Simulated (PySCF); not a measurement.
Give a GFN2-xTB geometry of `CCN[C@]12C[C@H]1C2`.

```
atom  x, y, z in Å
C1     2.6943   -0.8273   -0.2304
C2     1.4995    0.0044    0.2102
N3     0.2693   -0.5652   -0.3300
C4    -0.8902    0.1313    0.0373
C5    -1.8682   -0.1439    1.1395
C6    -2.3315    0.0461   -0.2733
C7    -1.6059    1.3408   -0.5105
H8     3.6052   -0.4503    0.2269
H9     2.5534   -1.8634    0.0652
H10    2.8087   -0.7869   -1.3120
H11    1.4092   -0.0155    1.2998
H12    1.6406    1.0543   -0.0978
H13    0.3388   -0.6566   -1.3404
H14   -2.0740    0.6302    1.8713
H15   -1.8902   -1.1481    1.5419
H16   -2.9512   -0.5501   -0.9064
H17   -1.8135    2.1873    0.1354
H18   -1.4029    1.6192   -1.5383
```

Any rigid rotation of these coordinates is as good. Atoms count from 1 in this order. The C–N distances run from 1.402 Å (N3–C4, drawn single) to 1.459 Å (C2–N3, drawn single), a spread of 0.057 Å. The 3-membered ring C4–C6–C7 has internal angles of 58.7° to 60.8°. The 3-membered ring C4–C5–C6 has internal angles of 59.0° to 60.5°. N3 (secondary amine nitrogen) is pyramidal (angles 114.0°, 111.2° and 110.2°, sum 335.4°, 0.37 Å off the plane of its three neighbours).

Bonds between heavy atoms (Å): C1–C2 1.521, C2–N3 1.459, N3–C4 1.402, C4–C5 1.499, C5–C6 1.499, C6–C7 1.503, C4–C6 1.477, C4–C7 1.508.

Structure optimised with GFN2-xTB, isolated species.

Whether it is a minimum is left open (no frequencies). The numbers are those of one conformer (C1–C2–N3–C4 179°, C2–N3–C4–C5 -97°).

All values are computed, not measured.

Cost: the TDDFT PBE0/def2-SVPD run behind this (18 atoms in its input) took 98 s of wall time on one thread of Intel Xeon at 2.5 GHz, with a peak memory of 0.85 GiB. The host was shared with other jobs.
